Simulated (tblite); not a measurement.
Species: C4H2F4.
Numbering: `[F:1][C@H:2]1[CH:3]=[C:4]1[C:5]([F:6])([F:7])[F:8]` (hydrogens: H9 on C2; H10 on C3)

Computed with GFN2-xTB (tblite), gas phase: Langevin dynamics at 600 K from the optimised GFN2-xTB geometry, time step 0.5 fs, friction 0.01 fs⁻¹, 2000 steps. The instantaneous temperature is 2·E(kin)/(3Nk) with all 3N coordinates.

| t (fs) | T (K) | E(pot) above start (eV) | F1–C2 (Å) | C2–C3 (Å) | C3=C4 (Å) | C4–C5 (Å) | C5–F6 (Å) | C2–H9 (Å) | C3–C4–C5–F6 (°) |
| --- | --- | --- | --- | --- | --- | --- | --- | --- | --- |
| 0 | 508 | 0.000 | 1.367 | 1.487 | 1.310 | 1.476 | 1.341 | 1.083 | -4 |
| 50 | 567 | 0.372 | 1.462 | 1.492 | 1.301 | 1.441 | 1.358 | 1.121 | -2 |
| 100 | 474 | 0.685 | 1.415 | 1.383 | 1.324 | 1.416 | 1.317 | 1.050 | -24 |
| 150 | 525 | 0.371 | 1.387 | 1.492 | 1.310 | 1.486 | 1.392 | 1.089 | -4 |
| 200 | 487 | 0.428 | 1.358 | 1.501 | 1.340 | 1.487 | 1.352 | 1.050 | 22 |
| 250 | 388 | 0.815 | 1.372 | 1.509 | 1.300 | 1.391 | 1.273 | 1.149 | 46 |
| 300 | 565 | 0.893 | 1.414 | 1.530 | 1.306 | 1.438 | 1.339 | 1.017 | 46 |
| 350 | 832 | 0.472 | 1.360 | 1.499 | 1.308 | 1.493 | 1.349 | 1.143 | 26 |
| 400 | 401 | 0.778 | 1.460 | 1.467 | 1.257 | 1.540 | 1.317 | 1.037 | 10 |
| 450 | 673 | 0.672 | 1.289 | 1.546 | 1.288 | 1.525 | 1.383 | 1.160 | 10 |
| 500 | 323 | 0.991 | 1.351 | 1.552 | 1.273 | 1.429 | 1.383 | 1.040 | 13 |
| 550 | 452 | 0.794 | 1.372 | 1.571 | 1.274 | 1.522 | 1.406 | 1.116 | -19 |
| 600 | 843 | 0.622 | 1.346 | 1.458 | 1.287 | 1.456 | 1.331 | 1.062 | -4 |
| 650 | 725 | 0.592 | 1.361 | 1.504 | 1.325 | 1.459 | 1.327 | 1.105 | -5 |
| 700 | 817 | 0.521 | 1.412 | 1.529 | 1.334 | 1.493 | 1.367 | 1.070 | -63 |
| 750 | 653 | 0.748 | 1.372 | 1.471 | 1.294 | 1.464 | 1.278 | 1.123 | -59 |
| 800 | 732 | 0.509 | 1.364 | 1.519 | 1.321 | 1.456 | 1.376 | 1.037 | -68 |
| 850 | 737 | 0.630 | 1.388 | 1.568 | 1.334 | 1.464 | 1.318 | 1.156 | -41 |
| 900 | 420 | 0.693 | 1.364 | 1.537 | 1.275 | 1.510 | 1.327 | 0.996 | -75 |
| 950 | 440 | 0.487 | 1.427 | 1.494 | 1.294 | 1.471 | 1.388 | 1.172 | -115 |
| 1000 | 497 | 0.305 | 1.327 | 1.513 | 1.321 | 1.451 | 1.357 | 1.041 | -115 |

**Question.** From 500 fs on, how do temperature and potential energy compare with equipartition?

**Answer.** The mean temperature of these 11 frames is 604 K against the target 600 K, and the mean potential energy 0.63 eV against 24 × kT/2 = 0.62 eV for 24 classical harmonic modes. For 10 atoms in a canonical ensemble the temperature itself scatters by T·√(2/(3N)) = 155 K; here its standard deviation is 173 K. The whole run lasts only 10 friction times of 100 fs, so these averages carry a wide statistical error.

**Question.** What are the kinetic and total energies of the listed frame with the highest potential energy?

**Answer.** The one at 500 fs, 0.991 eV above the start. Its kinetic energy is 3NkT/2 = 0.418 eV at 323 K, so the sum is 1.41 eV; over the listed frames the sum runs from 0.66 to 1.71 eV, since the thermostat adds and removes energy.

**Question.** How much do the listed bonds fluctuate from 500 fs on?

**Answer.** 
```
 bond  at the start (Å)  mean (Å)  standard deviation (Å)
F1–C2             1.367     1.371                   0.027
C2–C3             1.487     1.520                   0.035
C3=C4             1.310     1.303                   0.023
C4–C5             1.476     1.470                   0.026
C5–F6             1.341     1.351                   0.036
C2–H9             1.083     1.083                   0.053
```

The motion is classical and holds no zero-point motion.

The cost below is that of the whole dynamics run. The run took 7.4 s wall on Intel Xeon Platinum 8488C, one thread, shared host, and the process peaked at 0.19 GiB of memory.
